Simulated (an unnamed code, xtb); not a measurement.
**Relative energy of two isomers of C4H11FNSi+**

Structure X is `C[C@]1(F)C[NH2+][SiH2]C1`, a singlet and structure Y is `CC/[N+]([SiH3])=C/CF`, a singlet. Both are isolated ions in the gas phase, relaxed with B3LYP-D3(BJ)/def2-SVP; the shapes shown needn't be the lowest conformers.

X (Å):

```xyz
18

C     0.0152   -1.4126    2.4216
C    -0.0048   -0.2399    1.4674
C    -0.1022   -0.6413   -0.0074
C     1.1640    0.7516    1.6150
F    -1.1754    0.5159    1.6884
N    -0.1873    0.6578   -0.7724
Si    0.9963    1.8899    0.1288
H     0.9032   -2.0393    2.2525
H     0.0384   -1.0463    3.4575
H    -0.8865   -2.0286    2.2908
H     0.7964   -1.1820   -0.3356
H    -0.9918   -1.2517   -0.2121
H     0.0010    0.5290   -1.7730
H    -1.1497    1.0125   -0.6973
H     2.1585    2.0048   -0.7777
H     0.2071    3.1299    0.2616
H     1.0846    1.2804    2.5760
H     2.1298    0.2229    1.5973
```

Y (Å):

```yaml
atoms:
  - { symbol: C, position_ang: [-2.4252, -1.3853, 2.1000] }
  - { symbol: C, position_ang: [-2.4134, -0.8902, 0.6597] }
  - { symbol: C, position_ang: [-0.2864, -0.1569, -0.1524] }
  - { symbol: C, position_ang: [0.8765, 0.7329, -0.4067] }
  - { symbol: F, position_ang: [0.6964, 1.9779, 0.1255] }
  - { symbol: N, position_ang: [-1.3725, 0.1641, 0.4533] }
  - { symbol: Si, position_ang: [-1.8109, 1.8767, 1.1634] }
  - { symbol: H, position_ang: [-2.6485, -0.5784, 2.8145] }
  - { symbol: H, position_ang: [-1.4612, -1.8407, 2.3720] }
  - { symbol: H, position_ang: [-3.2090, -2.1492, 2.2085] }
  - { symbol: H, position_ang: [-3.3801, -0.4466, 0.3802] }
  - { symbol: H, position_ang: [-2.2052, -1.7093, -0.0436] }
  - { symbol: H, position_ang: [-3.1867, 1.6147, 1.6324] }
  - { symbol: H, position_ang: [-0.8695, 2.1291, 2.2698] }
  - { symbol: H, position_ang: [-1.7716, 2.8107, 0.0235] }
  - { symbol: H, position_ang: [-0.1816, -1.1863, -0.5268] }
  - { symbol: H, position_ang: [1.7784, 0.2597, 0.0273] }
  - { symbol: H, position_ang: [1.0360, 0.8029, -1.5002] }
```

Quicker runs give these differences E(Y) − E(X): GFN2-xTB +0.437 eV; HF/STO-3G +2.097 eV (at GFN2-xTB geometries); r2SCAN-D4/def2-SVP +1.467 eV (at GFN2-xTB geometries).

Task: Estimate E(Y) − E(X) at the level CCSD(T)/def2-SVP + ΔMP2/def2-TZVPP.

Result: Calculated at CCSD(T)/def2-SVP + ΔMP2/def2-TZVPP: E(Y) − E(X) = +1.395 eV, so structure X lies lower.

The same difference at several levels:

```json
{"level": "GFN2-xTB", "geometry": "GFN2-xTB", "E(Y) − E(X) (eV)": "+0.437", "departure from the last row (eV)": "−0.958", "job, with rough time for the two": "optimisation"}
{"level": "HF/STO-3G", "geometry": "GFN2-xTB", "E(Y) − E(X) (eV)": "+2.097", "departure from the last row (eV)": "+0.702", "job, with rough time for the two": "single point, 0.32 s"}
{"level": "r2SCAN-D4/def2-SVP", "geometry": "GFN2-xTB", "E(Y) − E(X) (eV)": "+1.467", "departure from the last row (eV)": "+0.072", "job, with rough time for the two": "single point, 2.1 s"}
{"level": "B3LYP-D3(BJ)/def2-SVP", "geometry": "B3LYP-D3(BJ)/def2-SVP", "E(Y) − E(X) (eV)": "+1.233", "departure from the last row (eV)": "−0.162", "job, with rough time for the two": "optimisation, 31 s"}
{"level": "HF/def2-SVP", "geometry": "B3LYP-D3(BJ)/def2-SVP", "E(Y) − E(X) (eV)": "+1.155", "departure from the last row (eV)": "−0.241", "job, with rough time for the two": "part of the CCSD(T) run"}
{"level": "MP2/def2-SVP", "geometry": "B3LYP-D3(BJ)/def2-SVP", "E(Y) − E(X) (eV)": "+1.461", "departure from the last row (eV)": "+0.066", "job, with rough time for the two": "part of the CCSD(T) run"}
{"level": "CCSD(T)/def2-SVP", "geometry": "B3LYP-D3(BJ)/def2-SVP", "E(Y) − E(X) (eV)": "+1.317", "departure from the last row (eV)": "−0.078", "job, with rough time for the two": "single point"}
{"level": "CCSD(T)/def2-SVP + ΔMP2/def2-TZVPP", "geometry": "B3LYP-D3(BJ)/def2-SVP", "E(Y) − E(X) (eV)": "+1.395", "departure from the last row (eV)": "", "job, with rough time for the two": "single point, 37 s"}
```

As drawn, Y has 1 C=N, 1 C–H, 1 Si–H in place of 1 C–C, 1 C–Si, 2 N–H. Structure X has a 5-membered ring, Y no ring.

The levels shown agree on the order. The largest departure from CCSD(T)/def2-SVP + ΔMP2/def2-TZVPP is that of GFN2-xTB, 0.958 eV. The last row adds to CCSD(T) the change of the MP2 difference between the two basis sets, here +0.078 eV.

With thermal terms from frequencies at re-optimised GFN2-xTB minima (ideal gas, soft modes damped towards free rotors, one conformer each, 298.15 K, 1 atm): on the last row, ΔE + ΔZPE = +1.263, ΔH = +1.289, ΔG = +1.220 eV.

The correlated steps freeze 11 core orbitals. Mirror images aren't counted in ΔG. Run with the unnamed code, xtb 6.7.1; the last row on 4 threads of Intel(R) Xeon(R) 6975P-C (Granite Rapids) on a shared host.
